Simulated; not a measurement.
A further run on Au(NCMe)Br (C₂H₃AuBrN).

```yaml
crystal:
  periodic: [false, false, false]
  atoms:
    - {symbol: Au, position_ang: [-0.008995, 0.016451, -2.790214]}
    - {symbol: N, position_ang: [-0.004341, 0.010715, -0.806220]}
    - {symbol: C, position_ang: [0.000162, 0.000857, 0.362580]}
    - {symbol: C, position_ang: [0.005566, -0.009729, 1.812315]}
    - {symbol: H, position_ang: [0.270345, 0.993767, 2.202584]}
    - {symbol: H, position_ang: [0.746834, -0.743723, 2.188101]}
    - {symbol: H, position_ang: [-0.996128, -0.287754, 2.197980]}
    - {symbol: Br, position_ang: [-0.013442, 0.019416, -5.167136]}
basis:
  gaussian: {orbitals: def2-TZVP}
hamiltonian: {xc: {name: PBE0}, dispersion: d3bjatm}
scf: {omitted_lower_state_checks: [starts]}
output: {forces: true}
```

```sh
$ dft run in.yaml --threads 4 --pin off --events-out ev --progress --plain --max-ram 3916MiB
```

It prints (some lines left out):

```
Functional definition: PBE0
1471 factors; their error is unknown
mean field evaluation 1: about -77338.4790 eV, gradient 4.6e1 eV
mean field evaluation 2: about -77336.7479 eV, gradient 5.4e1 eV
mean field evaluation 4: about -77342.7800 eV, gradient 2.6e0 eV
mean field evaluation 8: about -77343.2681 eV, gradient 5.2e-1 eV
mean field evaluation 16: about -77343.2684 eV, gradient 1.1e-4 eV
mean field -77343.26836970 eV, -2842.3126874362 hartree, gradient 3.8e-5 eV, S^2 0.000000; 0 other end points of the search recorded, 0 dependent functions left out
reference -77343.26840286 eV, -2842.3126886547 hartree; 38, 38 occupied and 161, 161 virtual orbitals, 1471 factors
Total energy: -77343.42477045 eV, -2842.3184350577 hartree
Atom 0 at    -0.008995     0.016451    -2.790214 Å, force    -0.000583     0.000564    -0.298662 eV/Å
Atom 1 at    -0.004341     0.010715    -0.806220 Å, force     0.012107    -0.029565     2.804423 eV/Å
Atom 2 at     0.000162     0.000857     0.362580 Å, force    -0.010650     0.027092    -2.488132 eV/Å
Atom 3 at     0.005566    -0.009729     1.812315 Å, force     0.001767    -0.004576     0.404224 eV/Å
Atom 4 at     0.270345     0.993767     2.202584 Å, force    -0.129160    -0.487634    -0.254788 eV/Å
Atom 5 at     0.746834    -0.743723     2.188101 Å, force    -0.360829     0.357721    -0.247622 eV/Å
Atom 6 at    -0.996128    -0.287754     2.197980 Å, force     0.486970     0.135976    -0.252504 eV/Å
Atom 7 at    -0.013442     0.019416    -5.167136 Å, force     0.000377     0.000422     0.333061 eV/Å
Dipole moment:     0.006362    -0.010130     2.267249 e Å
Checks for a lower state left out: starts
```

It took 3.6 s on 4 threads of Arm Neoverse V2 on a shared host, peak host memory 0.55 GiB.

In the def2 sets Au takes a core potential; there is no spin–orbit coupling.
